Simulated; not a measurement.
Reaction (formal exchange of groups at the Si–N bond): `C=N[SiH](N)F` + `C[SiH](N)CO` → `C[Si@H](N)[Si@@H](N)F` + `C=NCO`

Isolated molecules relaxed with PBE0-D4/def2-TZVP; ΔE leaves out vibrations. CCSD(T)/CBS is the MP2 limit (def2-TZVPP, def2-QZVPP) plus CCSD(T) − MP2 in def2-TZVPP, frozen cores. DFT in def2-TZVPP. Each species was taken in one conformer, which may not be the lowest.

| level | ΔE (kJ/mol) | difference from CCSD(T)/CBS |
| --- | --- | --- |
| ωB97M-V | 93.6 | 5.9 |
| B2PLYP | 88.2 | 0.5 |
| SCS-MP2/def2-TZVPP | 90.6 | 2.9 |
| CCSD(T)/def2-TZVPP | 85.2 | -2.5 |
| HF/def2-QZVPP | 94.4 | 6.7 |
| MP2/def2-QZVPP | 95.0 | 7.3 |
| SCS-MP2/def2-QZVPP | 92.5 | 4.8 |
| HF/CBS(def2) | 94.6 | 6.9 |
| MP2/CBS(def2) | 95.7 | 8.0 |
| CCSD/CBS(def2) | 89.4 | 1.7 |
| CCSD(T)/CBS | 87.7 | 0 |

Largest T1 diagnostic among the species: 0.012.

From PBE to PBE0 (25 % exact exchange), in def2-TZVPP and without D4, ΔE moves by +6.8 kJ/mol.

CCSD(T)/CBS has its own doubt, a few kJ/mol and more with outer-core shells, so smaller differences from it don't rank the levels.

Wall times of runs on species here: PBE0-D4/def2-TZVP vibrational analysis (3 runs), 96 s to 4.1 min each. They ran on 2 to 4 threads of Arm Neoverse V1. Shared hosts; development build.
